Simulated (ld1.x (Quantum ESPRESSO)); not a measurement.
Po (Z = 84), TM: configuration errors across variants

```
Element                 : Po
Generator               : ld1.x (Quantum ESPRESSO) 7.5
Type                    : norm-conserving Troullier–Martins (Kleinman–Bylander form)
Functional              : PBE
Relativity              : scalar-relativistic
Frozen core             : [Xe] 4f14
Valence charge          : 16
Reference configuration : 5d10 6s2 6p3 (charge +1)
Partial waves           : 6s (bound): rc 1.70 bohr; 6p (bound): rc 2.40 bohr; 5d (bound): rc 1.10 bohr; 5f channel at 0.2 Ry: rc 2.55 bohr
Local potential         : all-electron potential smoothed inside 2.00 bohr (lloc = -2)
Core correction         : none
```

All-electron excitation energies from the reference (eV): (1) 5d10 6s2 6p4 -9.209; (2) 5d10 6s2 6p2 16.995; (3) 5d10 6s2 6p1 42.503; (4) 5d10 6s2 6p4.3 -10.594; (5) 5d10 6s2 6p0 77.101; (6) 5d9 6s2 6p5 20.142; (7) 5d10 6s2 6p3.5 -5.524.

A true bound ghost makes a file unfit for plane-wave use even where its test errors are small: the radial tests pick states by their node count and pass the ghost by.

Errors AE − PS in meV (a dash: test not solved or not reliable):

| change | (1) | (2) | (3) | (4) | (5) | (6) | (7) | bound ghosts |
| --- | --- | --- | --- | --- | --- | --- | --- | --- |
| base | +7.5 | -3.8 | -2.8 | +9.8 | -0.6 | -227 | +3.6 | none |
| wave 6s (bound): rc 1.70 bohr becomes 6s (bound): rc 1.14 bohr | +6.8 | -5.3 | -11 | +8.9 | -23 | -191 | +3.4 | s |
| wave 6s (bound): rc 1.70 bohr becomes 6s (bound): rc 1.52 bohr | +7.5 | -3.9 | -2.9 | +9.7 | -0.2 | -205 | +3.6 | none |
| wave 6s (bound): rc 1.70 bohr becomes 6s (bound): rc 1.64 bohr | +7.5 | -3.9 | -2.8 | +9.8 | -0.4 | -223 | +3.6 | none |
| wave 6s (bound): rc 1.70 bohr becomes 6s (bound): rc 1.80 bohr | +7.5 | -3.9 | -2.9 | +9.8 | -1.4 | -233 | +3.6 | none |
| wave 6s (bound): rc 1.70 bohr becomes 6s (bound): rc 2.04 bohr | +7.5 | -3.8 | -2.7 | +9.9 | -0.5 | -229 | +3.6 | none |
| wave 6s (bound): rc 1.70 bohr becomes 6s (bound): rc 2.20 bohr | +7.5 | -3.7 | -1.8 | +9.8 | +3.5 | -219 | +3.6 | none |
| wave 6s (bound): rc 1.70 bohr becomes 6s (bound): rc 2.34 bohr | +7.5 | -3.6 | -0.6 | +9.8 | +8.4 | -209 | +3.6 | none |
| wave 6s (bound): rc 1.70 bohr becomes 6s (bound): rc 2.56 bohr | +7.6 | -2.9 | +4.4 | +10 | +28 | -181 | +3.6 | none |

(1) Give the same row for: wave 6s (bound): rc 1.70 bohr becomes 6s (bound): rc 1.26 bohr.

Results:

(1) +7.6, -3.8, -2.7, +10.0, -0.4, -150, +3.6; bound ghosts: s.

Timing: 10 timed runs behind this needed 1.4 to 1.6 s of wall time each (median 1.5 s), on one thread (processor not recorded).
